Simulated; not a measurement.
The geometry has Th symmetry (within 0.05 Å) and had no frequency check at the DFT level, so a distortion to lower symmetry isn't ruled out.

Species: (CH3GeO1.5)8 cube (charge 0, multiplicity 1).

Level of theory: the program with PBE-D3(BJ)/def2-SVP. No frequencies were computed at this level.

Input:
```yaml
crystal:
  periodic: [false, false, false]
  atoms:
    - { symbol: Ge, position_ang: [2.351781, 0.000256, 1.662412] }
    - { symbol: Ge, position_ang: [-0.000624, 2.351746, 1.663333] }
    - { symbol: Ge, position_ang: [-2.351783, 0.000479, 1.66355] }
    - { symbol: Ge, position_ang: [-0.000396, -2.35183, 1.662593] }
    - { symbol: Ge, position_ang: [2.352055, 0.000182, -1.662781] }
    - { symbol: Ge, position_ang: [-0.000263, 2.351517, -1.663221] }
    - { symbol: Ge, position_ang: [-2.351529, 0.000162, -1.663162] }
    - { symbol: Ge, position_ang: [-0.000269, -2.352034, -1.662754] }
    - { symbol: O, position_ang: [1.428057, 1.428492, 2.01989] }
    - { symbol: O, position_ang: [1.428612, -1.428693, 2.017615] }
    - { symbol: O, position_ang: [2.859076, 0.001547, -0.000058] }
    - { symbol: O, position_ang: [-1.429443, 1.429402, 2.023627] }
    - { symbol: O, position_ang: [-0.002426, 2.855573, -0.000065] }
    - { symbol: O, position_ang: [-1.42848, -1.428073, 2.02068] }
    - { symbol: O, position_ang: [-2.855429, 0.001775, 0.000112] }
    - { symbol: O, position_ang: [-0.00221, -2.858954, -0.000008] }
    - { symbol: O, position_ang: [1.428918, 1.428812, -2.0203] }
    - { symbol: O, position_ang: [1.428702, -1.428741, -2.018128] }
    - { symbol: O, position_ang: [-1.428389, 1.428303, -2.02277] }
    - { symbol: O, position_ang: [-1.428665, -1.428709, -2.020635] }
    - { symbol: C, position_ang: [3.956426, -0.000689, 2.801277] }
    - { symbol: H, position_ang: [4.548352, -0.888186, 2.599308] }
    - { symbol: H, position_ang: [3.662713, 0.003341, 3.846533] }
    - { symbol: H, position_ang: [4.553128, 0.882335, 2.593848] }
    - { symbol: C, position_ang: [0.002761, 3.960122, 2.796989] }
    - { symbol: H, position_ang: [0.003187, 3.671062, 3.843399] }
    - { symbol: H, position_ang: [-0.881431, 4.555159, 2.590456] }
    - { symbol: H, position_ang: [0.888825, 4.551889, 2.588919] }
    - { symbol: C, position_ang: [-3.960471, -0.00232, 2.796796] }
    - { symbol: H, position_ang: [-4.552659, -0.888106, 2.588483] }
    - { symbol: H, position_ang: [-4.554997, 0.882258, 2.590117] }
    - { symbol: H, position_ang: [-3.671599, -0.002933, 3.843299] }
    - { symbol: C, position_ang: [0.001053, -3.95696, 2.800862] }
    - { symbol: H, position_ang: [-0.885275, -4.550236, 2.598464] }
    - { symbol: H, position_ang: [0.004285, -3.663673, 3.846112] }
    - { symbol: H, position_ang: [0.885045, -4.552023, 2.593499] }
    - { symbol: C, position_ang: [3.956873, -0.001661, -2.801481] }
    - { symbol: H, position_ang: [4.550182, -0.887368, -2.596113] }
    - { symbol: H, position_ang: [4.551994, 0.883073, -2.597295] }
    - { symbol: H, position_ang: [3.66332, -0.00211, -3.846712] }
    - { symbol: C, position_ang: [0.001919, 3.959803, -2.797024] }
    - { symbol: H, position_ang: [-0.884377, 4.552621, -2.593359] }
    - { symbol: H, position_ang: [0.00616, 3.670114, -3.843196] }
    - { symbol: H, position_ang: [0.885854, 4.553864, -2.58668] }
    - { symbol: C, position_ang: [-3.960295, -0.001458, -2.796191] }
    - { symbol: H, position_ang: [-4.550759, -0.889291, -2.591322] }
    - { symbol: H, position_ang: [-3.671234, 0.002469, -3.842704] }
    - { symbol: H, position_ang: [-4.556667, 0.881203, -2.58623] }
    - { symbol: C, position_ang: [0.002111, -3.957067, -2.801151] }
    - { symbol: H, position_ang: [0.002371, -3.664003, -3.846474] }
    - { symbol: H, position_ang: [-0.882198, -4.552647, -2.596739] }
    - { symbol: H, position_ang: [0.888108, -4.549794, -2.595624] }
basis:
  gaussian: { orbitals: def2-svp }
hamiltonian:
  xc: pbe
  dispersion: d3bj
relax:
  max_steps: 150
  f_tol: 0.02
scf:
  lower_state_search: "off"
```

Output:

```
[...]
reference -485229.76152406 eV, -17831.8648354641 hartree; 212, 212 occupied and 444, 444 virtual orbitals, 7180 factors
relax step   1: F+E_penalty+E_count = -485231.79961164 eV  Δ(F+E_penalty+E_count) = +0.000e0 eV  max|allowed force component| = 1.371e0 eV/Å  Δτ_max = 0.0000 Å  (22 SCF iters, accepted)
these checks for a lower state are left out or cut short: stability, starts, cluster_reference, orbital_swaps, neighbouring_geometries, increment
7180 factors; their error is unknown
mean field evaluation 32: about -485230.4171 eV, gradient 1.0e-6 eV
mean field -485230.41713538 eV, -17831.8889287355 hartree, gradient 1.9e-6 eV, S^2 0.000000; 0 other end points of the search recorded, 0 dependent functions left out
reference -485230.41724454 eV, -17831.8889327471 hartree; 212, 212 occupied and 444, 444 virtual orbitals, 7180 factors
relax step   2: F+E_penalty+E_count = -485232.42401412 eV  Δ(F+E_penalty+E_count) = -6.244e-1 eV  max|allowed force component| = 4.267e-1 eV/Å  Δτ_max = 0.0370 Å  (21 SCF iters, accepted)
these checks for a lower state are left out or cut short: stability, starts, cluster_reference, orbital_swaps, neighbouring_geometries, increment
7180 factors; their error is unknown
mean field -485230.53298728 eV, -17831.8931862144 hartree, gradient 2.6e-6 eV, S^2 0.000000; 0 other end points of the search recorded, 0 dependent functions left out
reference -485230.53309610 eV, -17831.8931902136 hartree; 212, 212 occupied and 444, 444 virtual orbitals, 7180 factors
relax step   3: F+E_penalty+E_count = -485232.51742677 eV  Δ(F+E_penalty+E_count) = -9.341e-2 eV  max|allowed force component| = 2.381e-1 eV/Å  Δτ_max = 0.0649 Å  (19 SCF iters, accepted)
these checks for a lower state are left out or cut short: stability, starts, cluster_reference, orbital_swaps, neighbouring_geometries, increment
7180 factors; their error is unknown
mean field -485230.57692478 eV, -17831.8948008875 hartree, gradient 2.3e-6 eV, S^2 0.000000; 0 other end points of the search recorded, 0 dependent functions left out
reference -485230.57703425 eV, -17831.8948049107 hartree; 212, 212 occupied and 444, 444 virtual orbitals, 7180 factors
relax step   4: F+E_penalty+E_count = -485232.55750235 eV  Δ(F+E_penalty+E_count) = -4.008e-2 eV  max|allowed force component| = 3.179e-2 eV/Å  Δτ_max = 0.0217 Å  (20 SCF iters, accepted)
these checks for a lower state are left out or cut short: stability, starts, cluster_reference, orbital_swaps, neighbouring_geometries, increment
7180 factors; their error is unknown
mean field -485230.57610827 eV, -17831.8947708814 hartree, gradient 2.5e-6 eV, S^2 0.000000; 0 other end points of the search recorded, 0 dependent functions left out
reference -485230.57621771 eV, -17831.8947749034 hartree; 212, 212 occupied and 444, 444 virtual orbitals, 7180 factors
relax step   5: F+E_penalty+E_count = -485232.55768943 eV  Δ(F+E_penalty+E_count) = -1.871e-4 eV  max|allowed force component| = 1.334e-3 eV/Å  Δτ_max = 0.0013 Å  (14 SCF iters, accepted)
these checks for a lower state are left out or cut short: stability, starts, cluster_reference, orbital_swaps, neighbouring_geometries, increment
7180 factors; their error is unknown
mean field -485230.57623876 eV, -17831.8947756768 hartree, gradient 1.7e-6 eV, S^2 0.000000; 0 other end points of the search recorded, 0 dependent functions left out
reference -485230.57634818 eV, -17831.8947796982 hartree; 212, 212 occupied and 444, 444 virtual orbitals, 7180 factors
relax step   6: F+E_penalty+E_count = -485232.55781766 eV  Δ(F+E_penalty+E_count) = -1.282e-4 eV  max|allowed force component| = 2.802e-3 eV/Å  Δτ_max = 0.0081 Å  (20 SCF iters, accepted)
these checks for a lower state are left out or cut short: stability, starts, cluster_reference, orbital_swaps, neighbouring_geometries, increment
7180 factors; their error is unknown
mean field evaluation 64: about -485230.5769 eV, gradient 1.3e-4 eV
mean field -485230.57687211 eV, -17831.8947989522 hartree, gradient 1.7e-6 eV, S^2 0.000000; 0 other end points of the search recorded, 0 dependent functions left out
reference -485230.57698148 eV, -17831.8948029713 hartree; 212, 212 occupied and 444, 444 virtual orbitals, 7180 factors
relax step   7: F+E_penalty+E_count = -485232.55842745 eV  Δ(F+E_penalty+E_count) = -6.098e-4 eV  max|allowed force component| = 6.505e-3 eV/Å  Δτ_max = 0.0112 Å  (20 SCF iters, accepted)
these checks for a lower state are left out or cut short: stability, starts, cluster_reference, orbital_swaps, neighbouring_geometries, increment
7180 factors; their error is unknown
mean field -485230.57965548 eV, -17831.8949012390 hartree, gradient 1.7e-6 eV, S^2 0.000000; 0 other end points of the search recorded, 0 dependent functions left out
reference -485230.57976457 eV, -17831.8949052482 hartree; 212, 212 occupied and 444, 444 virtual orbitals, 7180 factors
relax step   8: F+E_penalty+E_count = -485232.56128894 eV  Δ(F+E_penalty+E_count) = -2.861e-3 eV  max|allowed force component| = 1.404e-2 eV/Å  Δτ_max = 0.0233 Å  (20 SCF iters, accepted)
these checks for a lower state are left out or cut short: stability, starts, cluster_reference, orbital_swaps, neighbouring_geometries, increment
7180 factors; their error is unknown
mean field -485230.58982402 eV, -17831.8952749260 hartree, gradient 2.7e-6 eV, S^2 0.000000; 0 other end points of the search recorded, 0 dependent functions left out
reference -485230.58993209 eV, -17831.8952788975 hartree; 212, 212 occupied and 444, 444 virtual orbitals, 7180 factors
relax step   9: F+E_penalty+E_count = -485232.57210813 eV  Δ(F+E_penalty+E_count) = -1.082e-2 eV  max|allowed force component| = 3.266e-2 eV/Å  Δτ_max = 0.0435 Å  (18 SCF iters, accepted)
these checks for a lower state are left out or cut short: stability, starts, cluster_reference, orbital_swaps, neighbouring_geometries, increment
7180 factors; their error is unknown
mean field -485230.66663439 eV, -17831.8980976552 hartree, gradient 2.4e-6 eV, S^2 0.000000; 0 other end points of the search recorded, 0 dependent functions left out
reference -485230.66673634 eV, -17831.8981014017 hartree; 212, 212 occupied and 444, 444 virtual orbitals, 7180 factors
relax step  10: F+E_penalty+E_count = -485232.67233405 eV  Δ(F+E_penalty+E_count) = -1.002e-1 eV  max|allowed force component| = 8.506e-2 eV/Å  Δτ_max = 0.1695 Å  (24 SCF iters, accepted)
these checks for a lower state are left out or cut short: stability, starts, cluster_reference, orbital_swaps, neighbouring_geometries, increment
7180 factors; their error is unknown
mean field evaluation 96: about -485230.6845 eV, gradient 2.6e-6 eV
mean field -485230.68452055 eV, -17831.8987549593 hartree, gradient 2.6e-6 eV, S^2 0.000000; 0 other end points of the search recorded, 0 dependent functions left out
reference -485230.68462193 eV, -17831.8987586848 hartree; 212, 212 occupied and 444, 444 virtual orbitals, 7180 factors
relax step  11: F+E_penalty+E_count = -485232.69377588 eV  Δ(F+E_penalty+E_count) = -2.144e-2 eV  max|allowed force component| = 7.370e-2 eV/Å  Δτ_max = 0.0256 Å  (19 SCF iters, accepted)
these checks for a lower state are left out or cut short: stability, starts, cluster_reference, orbital_swaps, neighbouring_geometries, increment
7180 factors; their error is unknown
mean field -485230.73841015 eV, -17831.9007353658 hartree, gradient 4.7e-6 eV, S^2 0.000000; 0 other end points of the search recorded, 0 dependent functions left out
reference -485230.73850995 eV, -17831.9007390331 hartree; 212, 212 occupied and 444, 444 virtual orbitals, 7180 factors
relax step  12: F+E_penalty+E_count = -485232.78027810 eV  Δ(F+E_penalty+E_count) = -8.650e-2 eV  max|allowed force component| = 1.858e-1 eV/Å  Δτ_max = 0.1950 Å  (24 SCF iters, accepted)
these checks for a lower state are left out or cut short: stability, starts, cluster_reference, orbital_swaps, neighbouring_geometries, increment
7180 factors; their error is unknown
mean field -485230.74979103 eV, -17831.9011536052 hartree, gradient 6.7e-6 eV, S^2 0.000000; 0 other end points of the search recorded, 0 dependent functions left out
reference -485230.74989038 eV, -17831.9011572561 hartree; 212, 212 occupied and 444, 444 virtual orbitals, 7180 factors
relax step  13: F+E_penalty+E_count = -485232.81687710 eV  Δ(F+E_penalty+E_count) = -3.660e-2 eV  max|allowed force component| = 1.218e-2 eV/Å  Δτ_max = 0.0328 Å  (20 SCF iters, accepted)
Total energy: -485232.81697644 eV, -17831.9771212680 hartree
Atom 0 at     2.340547     0.000219     1.654759 Å, force     0.011665    -0.000072     0.008409 eV/Å
Atom 1 at    -0.000257     2.340799     1.655227 Å, force     0.000135     0.011623     0.008163 eV/Å
Atom 2 at    -2.340654     0.000238     1.655279 Å, force    -0.011684    -0.000013     0.008395 eV/Å
Atom 3 at    -0.000149    -2.340460     1.654815 Å, force     0.000074    -0.012182     0.008684 eV/Å
Atom 4 at     2.340601     0.000232    -1.654830 Å, force     0.011826    -0.000081    -0.008395 eV/Å
Atom 5 at    -0.000158     2.340752    -1.655426 Å, force    -0.000121     0.011639    -0.007860 eV/Å
Atom 6 at    -2.340709     0.000143    -1.655368 Å, force    -0.012025    -0.000295    -0.008103 eV/Å
Atom 7 at    -0.000244    -2.340540    -1.654782 Å, force     0.000136    -0.012049    -0.008416 eV/Å
Atom 8 at     1.165892     1.166132     2.319677 Å, force    -0.001882    -0.002280     0.003264 eV/Å
Atom 9 at     1.640152    -1.640088     1.647807 Å, force     0.002490    -0.002282    -0.002752 eV/Å
Atom 10 at     2.807063     0.475032    -0.000029 Å, force    -0.000392     0.004445     0.000110 eV/Å
Atom 11 at    -1.640800     1.640842     1.650247 Å, force    -0.002282     0.001873    -0.003657 eV/Å
Atom 12 at     0.473527     2.806234    -0.000083 Å, force     0.004452     0.000155    -0.000392 eV/Å
Atom 13 at    -1.165980    -1.165830     2.319898 Å, force     0.001836     0.002410     0.003060 eV/Å
Atom 14 at    -2.806028    -0.473666    -0.000018 Å, force     0.000033    -0.004301    -0.000126 eV/Å
Atom 15 at    -0.475106    -2.806859     0.000047 Å, force    -0.004360     0.000435    -0.000340 eV/Å
Atom 16 at     1.166203     1.166309    -2.319927 Å, force    -0.002273    -0.002217    -0.003060 eV/Å
Atom 17 at     1.639969    -1.639958    -1.647731 Å, force     0.002406    -0.002397     0.002508 eV/Å
Atom 18 at    -1.640632     1.640616    -1.650452 Å, force    -0.001810     0.002407     0.003663 eV/Å
Atom 19 at    -1.166281    -1.166168    -2.320002 Å, force     0.002222     0.002260    -0.003008 eV/Å
Atom 20 at     3.922551    -0.000566     2.774431 Å, force    -0.009272     0.000495    -0.006393 eV/Å
Atom 21 at     4.567742    -0.854603     2.496299 Å, force     0.000652    -0.000503     0.000478 eV/Å
Atom 22 at     3.620814    -0.093247     3.834325 Å, force     0.000850     0.000364     0.001100 eV/Å
Atom 23 at     4.475760     0.945687     2.627531 Å, force     0.001107     0.000087     0.000241 eV/Å
Atom 24 at     0.000706     3.923630     2.773741 Å, force    -0.000085    -0.008973    -0.006564 eV/Å
Atom 25 at    -0.091872     3.623091     3.833992 Å, force     0.000370     0.000481     0.000518 eV/Å
Atom 26 at    -0.852778     4.569419     2.495255 Å, force    -0.000285     0.000559     0.000754 eV/Å
Atom 27 at     0.947452     4.475758     2.625888 Å, force    -0.000100     0.001099     0.000406 eV/Å
Atom 28 at    -3.923583    -0.000710     2.773650 Å, force     0.009011     0.000176    -0.006612 eV/Å
Atom 29 at    -4.475901    -0.947292     2.625479 Å, force    -0.001120    -0.000008     0.000384 eV/Å
Atom 30 at    -4.569136     0.852983     2.495265 Å, force    -0.000710     0.000356     0.000856 eV/Å
Atom 31 at    -3.623177     0.091540     3.833966 Å, force    -0.000431    -0.000324     0.000542 eV/Å
Atom 32 at     0.000583    -3.922583     2.774334 Å, force    -0.000113     0.009067    -0.006242 eV/Å
Atom 33 at    -0.945756    -4.475677     2.627489 Å, force     0.000099    -0.000920     0.000208 eV/Å
Atom 34 at     0.093439    -3.621003     3.834270 Å, force    -0.000352    -0.000926     0.000715 eV/Å
Atom 35 at     0.854515    -4.567848     2.495992 Å, force     0.000153    -0.000432     0.000692 eV/Å
Atom 36 at     3.922705    -0.000817    -2.774373 Å, force    -0.009261     0.000135     0.006222 eV/Å
Atom 37 at     4.567810    -0.854843    -2.495971 Å, force     0.000578    -0.000271    -0.000665 eV/Å
Atom 38 at     4.475978     0.945433    -2.627653 Å, force     0.000906    -0.000019    -0.000111 eV/Å
Atom 39 at     3.621061    -0.093722    -3.834282 Å, force     0.000941     0.000335    -0.000851 eV/Å
Atom 40 at     0.000541     3.923635    -2.773855 Å, force     0.000016    -0.009108     0.006731 eV/Å
Atom 41 at    -0.853204     4.569116    -2.495485 Å, force    -0.000453     0.000725    -0.000721 eV/Å
Atom 42 at    -0.091712     3.623162    -3.834144 Å, force     0.000333     0.000371    -0.000777 eV/Å
Atom 43 at     0.947076     4.476041    -2.625742 Å, force     0.000093     0.001271    -0.000419 eV/Å
Atom 44 at    -3.923734    -0.000553    -2.773606 Å, force     0.008926    -0.000158     0.006484 eV/Å
Atom 45 at    -4.476122    -0.947113    -2.625481 Å, force    -0.000983     0.000271    -0.000473 eV/Å
Atom 46 at    -3.623388     0.091772    -3.833936 Å, force    -0.000519    -0.000373    -0.000468 eV/Å
Atom 47 at    -4.569204     0.853170    -2.495108 Å, force    -0.000556     0.000276    -0.000797 eV/Å
Atom 48 at     0.000804    -3.922754    -2.774174 Å, force    -0.000217     0.009192     0.006209 eV/Å
Atom 49 at     0.093780    -3.621242    -3.834117 Å, force    -0.000342    -0.000920    -0.000779 eV/Å
Atom 50 at    -0.945484    -4.475961    -2.627437 Å, force     0.000063    -0.000892    -0.000153 eV/Å
Atom 51 at     0.854776    -4.567882    -2.495655 Å, force     0.000253    -0.000511    -0.000662 eV/Å
Dipole moment:     0.000146    -0.000062    -0.000022 e Å
Checks for a lower state left out: stability, starts, cluster_reference, orbital_swaps, neighbouring_geometries, increment
```

Cost: very roughly 22 core-minutes.
